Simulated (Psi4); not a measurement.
Someone meant to run HF/cc-pVTZ (Psi4) on formaldehyde (CH2O), singlet, at a GFN2-xTB geometry.

Input for Psi4:
```
memory 2 GB

molecule mol {
0 1
O 
C  1 1.192081
H  2 1.103121 1 122.808875
H  2 1.103121 3 114.382251 1 180.000000
}

set {
  basis cc-ptvz
  reference rhf
}

energy('scf')
print_variables()
```

What the program printed (banner, timings and long lists left out):

```
Traceback (most recent call last):
  File "psi4", line 375, in <module>
  File "<string>", line 25, in <module>
  File "site-packages/psi4/driver/driver.py", line 533, in energy
  File "site-packages/psi4/driver/procrouting/proc.py", line 2760, in run_scf
  File "site-packages/psi4/driver/procrouting/proc.py", line 1934, in scf_helper
  File "site-packages/psi4/driver/p4util/python_helpers.py", line 229, in _core_wavefunction_build
  File "site-packages/psi4/driver/p4util/python_helpers.py", line 169, in _pybuild_basis
  File "site-packages/psi4/driver/qcdb/libmintsbasisset.py", line 722, in pyconstruct
  File "site-packages/psi4/driver/qcdb/libmintsbasisset.py", line 976, in construct

psi4.driver.qcdb.exceptions.BasisSetNotFound: BasisSet::construct: Unable to find a basis set for atom 1 for key BASIS among:
  Shell Entries: ['O']
  Basis Sets: [('CC-PTVZ', 'CC-PTVZ', None)]
  File Path: tmp7rj_4at9, tmp7rj_4at9, basis
  Input Blocks:

Printing out the relevant lines from the Psithon --> Python processed input file:
    H  2 1.103121 3 114.382251 1 180.000000
    ""","mol")
    core.IO.set_default_namespace("mol")
    core.set_global_option("BASIS", "cc-ptvz")
    core.set_global_option("REFERENCE", "rhf")
--> energy('scf')
    print_variables()

!----------------------------------------------------------------------------------!
!                                                                                  !
!  BasisSet::construct: Unable to find a basis set for atom 1 for key BASIS among: !
!   Shell Entries: ['O']                                                           !
!   Basis Sets: [('CC-PTVZ', 'CC-PTVZ', None)]                                     !
!   File Path: tmp7rj_4at9, !
!     tmp7rj_4at9,          !
!     basis                                          !
!   Input Blocks:                                                                  !
!                                                                                  !
!----------------------------------------------------------------------------------!

QcdbException BasisSetNotFound: BasisSet::construct: Unable to find a basis set for atom 1 for key BASIS among:
  Shell Entries: ['O']
  Basis Sets: [('CC-PTVZ', 'CC-PTVZ', None)]
  File Path: tmp7rj_4at9, tmp7rj_4at9, basis
  Input Blocks:
```

Problem. Why isn't this the intended calculation, and what should change?

Solution. The basis name is misspelt as cc-ptvz. The program stops before any SCF cycle: `psi4.driver.qcdb.exceptions.BasisSetNotFound: BasisSet::construct: Unable to find a basis set for atom 1 for key BASIS among:`. Mend: type cc-pVTZ.
```diff
 set {
-  basis cc-ptvz
+  basis cc-pvtz
   reference rhf
```
The mended run converges to -113.91251 Eh.
